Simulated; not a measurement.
Reactions of `F[SiH]([GaH2])[SeH]`.

Computed with an electronic-structure code on PBE0-D4/def2-TZVP structures; ΔE is electronic, products minus reactants. CCSD(T)/CBS adds triple-zeta CCSD(T) − MP2 to the extrapolated MP2 energy (def2 sets, frozen cores). This one scheme is used for every species. Functionals use def2-TZVPP. Open shells (•) are unrestricted, without spin–orbit coupling. For Ga, Se outer-core shells are correlated without core-valence functions, which leaves a few kJ/mol of doubt a bond. Scalar relativity is left out up to krypton. One conformer a species, not always the lowest. Close contacts that the SMILES don't draw, and that count in the energies: Se···B 2.25 Å in `B[SiH](F)[SeH]`; Se···Al 2.75 Å in `[AlH2][BH]C[SeH]`.

| reaction | ωB97M-V (kJ/mol) |
| --- | --- |
| `F[SiH]([GaH2])[SeH]` → `[GaH2]`• + `F[SiH][SeH]`• | 305 |
| `F[SiH]([GaH2])[SeH]` + `BSC=O` → `O=C[S][GaH2]` + `B[SiH](F)[SeH]` | 17 |
| `F[SiH]([GaH2])[SeH]` + NH₃ → `[NH2][GaH2]` + `F[SiH2][SeH]` | -40 |
| `F[SiH]([GaH2])[SeH]` + `CC(C)F` → `F[SiH](F)[SeH]` + `C[CH](C)[GaH2]` | -158 |
| `F[SiH]([GaH2])[SeH]` + H₂ → `F[SiH2][SeH]` + `[GaH3]` | -7 |
| `F[SiH]([GaH2])[SeH]` + CH₃OH → `CO[SiH](F)[SeH]` + `[GaH3]` | -100 |
| `F[SiH]([GaH2])[SeH]` + `C[CH2][AlH2]` → `C[CH2][AlH][SeH]` + `F[SiH2][GaH2]` | -58 |
| `F[SiH]([GaH2])[SeH]` + H₂S → `F[SiH](S)[GaH2]` + H₂Se | 4 |
| `F[SiH]([GaH2])[SeH]` + `NC1CO1` → `N[SiH](F)[SeH]` + `[GaH2][CH]1CO1` | -72 |
| `F[SiH]([GaH2])[SeH]` + `C[BH][AlH2]` → `[AlH2][BH]C[SeH]` + `F[SiH2][GaH2]` | 100 |

Give the CCSD(T)/CBS values in the same order. (Best estimate.)

The calculation gave: 321, 18, -42, -168, 0, -93, -59, 7, -75, 99 kJ/mol.

Largest T1 diagnostic: 0.018, for `BSC=O`.

Wall-clock times of runs on species here (2 to 13 atoms): PBE0-D4/def2-TZVPP single point (27 runs), 0.05 to 9 s each; wB97M-V/def2-TZVPP single point (27 runs), 0.15 to 35 s each; PBE0-D4/def2-TZVP relaxation (27 runs), 0.15 s to 1.8 min each; PBE0-D4/def2-TZVP vibrational analysis (24 runs), 0.15 s to 3.5 min each. They ran on 2 to 4 threads of various AMD EPYC, Arm Neoverse and Intel Xeon processors (where recorded). Some hosts were shared with other jobs. The program was a development build.
